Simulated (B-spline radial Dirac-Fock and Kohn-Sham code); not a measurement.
**Scattering functions of Cm⁵⁶⁺**

System: Cm⁵⁶⁺, configuration [Kr] 4d4.

These are calculated numbers from a radial finite-basis atomic code; the model is configuration-average Dirac-Fock orbitals. f₀ is the Fourier transform of the spherical electron density, S the Waller-Hartree incoherent function, and s = sin θ/λ. The electron scattering factor follows from the Mott-Bethe formula f_e = 0.023934 Å⁻¹·(Z − f₀)/s².

| s (Å⁻¹) | f₀ | S | f_e (Å) |
| --- | --- | --- | --- |
| 0 | 40.000 | 0.000 | – |
| 0.05 | 39.972 | 0.025 | 536.391 |
| 0.06 | 39.959 | 0.036 | 372.576 |
| 0.08 | 39.928 | 0.065 | 209.692 |
| 0.09 | 39.909 | 0.082 | 165.739 |
| 0.11 | 39.864 | 0.122 | 111.038 |
| 0.13 | 39.810 | 0.170 | 79.576 |
| 0.16 | 39.713 | 0.256 | 52.623 |
| 0.19 | 39.597 | 0.360 | 37.395 |
| 0.22 | 39.461 | 0.480 | 27.959 |
| 0.26 | 39.251 | 0.666 | 20.092 |
| 0.31 | 38.942 | 0.936 | 14.210 |
| 0.37 | 38.508 | 1.313 | 10.051 |
| 0.44 | 37.917 | 1.818 | 7.181 |
| 0.53 | 37.039 | 2.556 | 5.024 |
| 0.63 | 35.927 | 3.467 | 3.623 |
| 0.75 | 34.440 | 4.647 | 2.619 |
| 0.89 | 32.559 | 6.087 | 1.917 |
| 1.06 | 30.170 | 7.849 | 1.402 |
| 1.27 | 27.236 | 9.953 | 1.020 |
| 1.51 | 24.122 | 12.195 | 0.754 |
| 1.79 | 21.008 | 14.572 | 0.560 |
| 2.14 | 17.968 | 17.191 | 0.408 |

f₀ starts at the number of electrons, 40, and has fallen to half at s ≈ 1.91 Å⁻¹. The sum of ⟨r²⟩ over the electrons is 1.528 bohr². For an ion f_e diverges as s goes to zero, because of the net charge.
